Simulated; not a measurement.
All-electron atom: Ne in [He] 2s1 2p6 3d1 (not the ground configuration). Calculated with a radial shooting solver on a logarithmic mesh with Libxc functionals: Dirac Kohn-Sham, PBE, spin-unpolarised, spherical densities, finite nucleus; open shells are shared between the two j in proportion to 2j + 1; Fermi nuclear charge, rms radius 3.0055 fm.

Radial electron density D(r) = 4 pi r^2 rho(r):

r (bohr),D(r) (e/bohr)
0.00573,0.2270
0.007582,0.3824
0.01003,0.6364
0.01327,1.043
0.01756,1.673
0.02324,2.611
0.03074,3.931
0.04068,5.643
0.05382,7.611
0.07122,9.467
0.09423,10.62
0.1247,10.47
0.165,8.928
0.2183,6.825
0.2888,5.551
0.3821,5.873
0.5056,7.008
0.669,7.307
0.8851,5.942
1.171,3.597
1.55,1.553
2.05,0.4535
2.713,0.08732
3.589,0.02450
4.749,0.03873
6.284,0.07418
8.314,0.1076
11,0.1010
14.56,0.04450
19.26,0.008589
25.48,0.0006248

D(r) has 3 maxima, at r = 0.105, 0.618, 9.30 bohr, and minima at 0.313, 3.71 bohr, inside which lie 2.26, 9.01 electrons.

Run time: the run behind this needed 0.06 s of wall time on one thread (processor not recorded).
